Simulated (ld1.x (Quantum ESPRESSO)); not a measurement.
Pseudopotential generation for americium (Am): ultrasoft, LDA (PZ), scalar-relativistic.

ld1.x (Quantum ESPRESSO) 7.5 input, shortened:

```
&input
   title='Am', zed=95., rel=1, dft='PZ', iswitch=3,
   config='[Rn] 5f7 6d0 7s1 7p1'
 /
 &inputp
   pseudotype=3, tm=.true., lloc=-1, rcloc=2.00,
   nlcc=.true., new_core_ps=.true., rcore=1.80
 /
8
6S  1  0   2.00   0.00  2.05  2.50  0.0
7S  2  0   1.00   0.00  2.05  2.50  0.0
6P  2  1   6.00   0.00  2.40  2.50  0.0
7P  3  1   1.00   0.00  2.40  2.50  0.0
6D  3  2   0.00   0.00  2.30  2.50  0.0
6D  3  2   0.00   1.00  2.30  2.50  0.0
5F  4  3   7.00   0.00  1.30  1.75  0.0
5F  4  3   0.00   2.15  1.30  1.75  0.0
 &test
   configts(1)='5f7 6s2 6p6 6d0 7s1 7p1'
 /
```

Task: Does the generator finish with these settings?

Result: Yes, a potential is produced.

Task: Is the overlap operator S = 1 + Σ q|β⟩⟨β| positive definite (Bessel basis up to 400 Ry)?

Result: No: its lowest eigenvalue is -0.024, in the s channel, so the generalised eigenproblem breaks down once the basis is large enough.

Its largest configuration-test error is +1666 meV (5f7 6s2 6p6 6d0 7s0 7p0), which is poor. Test run stopped at test 5 of 9 (negative rho).

An occupied level of the Bessel-basis test differs from the generator's by 0.51 Ry, so cutoffs and ghosts were not judged. Its overlap operator is not positive definite in a basis up to 400 Ry (lowest eigenvalue s -0.02), so the file is unfit for use: the generalised eigenproblem breaks down once the basis is large enough, and its test numbers describe a broken file. The potential misses its own reference levels by up to 1.1 eV, so it is not fit for use.

Run time: the calculation behind this took 3 s of wall time on one thread (processor not recorded).
